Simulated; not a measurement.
Results of a calculation; reference values are marked as such.
Spin polarisation of the 5f13 shell in Md. Start: [Rn] 5f(up 6.5, down 6.5) 7s2; electrons of 5f are moved from spin down to spin up, other shells keep equal spins. Level of theory: scalar-relativistic Kohn-Sham, PBE, spin-polarised, spherical densities, finite nucleus; Fermi nuclear charge, rms radius of each element as measured or else 0.836 A^(1/3) + 0.57 fm (a radial shooting solver on a logarithmic mesh with Libxc functionals).

moment (Bohr magnetons)	E - E(0) (eV)	e(5f up) (eV)	e(5f down) (eV)	7s down minus up (eV)
0	0.000	-5.428	-5.428	0.000
0.25	-0.009	-5.499	-5.355	0.010
0.5	-0.036	-5.570	-5.282	0.019
0.75	-0.081	-5.639	-5.208	0.029
1	-0.144	-5.708	-5.133	0.039

At moment 1 the spin-polarisation energy is -0.144 eV and the 5f exchange splitting 0.575 eV, that is 0.575 eV per Bohr magneton; E = -I m^2/4 would give I = 0.575 eV.

Time and hardware: 5 timed runs behind this needed 0.38 to 0.41 s of wall time each (median 0.39 s), on one thread (processor not recorded).
